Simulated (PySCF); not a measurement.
Ga(H)(F)2(HOMe) (CH5F2GaO), SMILES CO.[F][GaH][F] (of its parts, which are bonded in the computed structure), neutral, multiplicity 1.

Geometry optimised at PBE0-D3(BJ)/def2-SVP. The structure was generated by enumeration; whether it is a known compound was not checked.

These are TDDFT-M06-2X/def2-SVPD in PySCF 2.14.0 values and carry that method's errors.

Vertical excitations. The molecule is in vacuum.

Task: List the lowest excited states. (The exact figures need the calculation; the answer reports its results.)

Result: 
```csv
state,energy (eV),λ (nm),f,main pairs
S1,8.61,144,0.054,"HOMO→LUMO+1 45 %, HOMO−1→LUMO 35 %"
S2,8.65,143,0.086,"HOMO→LUMO+1 40 %, HOMO−1→LUMO 39 %"
S3,9.04,137,0.120,HOMO→LUMO 81 %
S4,9.22,134,0.068,"HOMO→LUMO+2 46 %, HOMO→LUMO+4 19 %"
S5,9.56,130,0.282,"HOMO→LUMO+3 41 %, HOMO→LUMO+2 18 %, HOMO→LUMO+5 10 %, HOMO→LUMO 8 %"
S6,9.68,128,0.020,"HOMO−1→LUMO+1 31 %, HOMO−3→LUMO 11 %, HOMO−3→LUMO+1 9 %, HOMO−4→LUMO+1 7 %"
S7,9.70,128,0.135,"HOMO−2→LUMO+1 34 %, HOMO−2→LUMO 15 %, HOMO→LUMO+2 7 %, HOMO−2→LUMO+3 7 %"
S8,9.79,127,0.035,"HOMO−3→LUMO 21 %, HOMO−1→LUMO+1 17 %, HOMO−3→LUMO+1 17 %, HOMO−3→LUMO+3 8 %"
S9,9.84,126,0.062,HOMO−1→LUMO+2 66 %
S10,9.97,124,0.017,"HOMO−5→LUMO 27 %, HOMO−2→LUMO 17 %, HOMO−4→LUMO 10 %, HOMO−2→LUMO+1 9 %"
T1,7.75,160,0,"HOMO→LUMO+1 49 %, HOMO→LUMO+3 16 %, HOMO→LUMO 10 %, HOMO→LUMO+5 7 %"
T2,8.16,152,0,"HOMO→LUMO+1 31 %, HOMO→LUMO 27 %, HOMO→LUMO+4 15 %, HOMO→LUMO+5 7 %"
T3,8.31,149,0,"HOMO−1→LUMO 62 %, HOMO−1→LUMO+2 13 %"
T4,8.74,142,0,"HOMO→LUMO+2 45 %, HOMO→LUMO+4 23 %, HOMO→LUMO+5 10 %"
```
Triplets are in the Tamm–Dancoff approximation, which puts them higher than full response would, so one can lie above its singlet here.
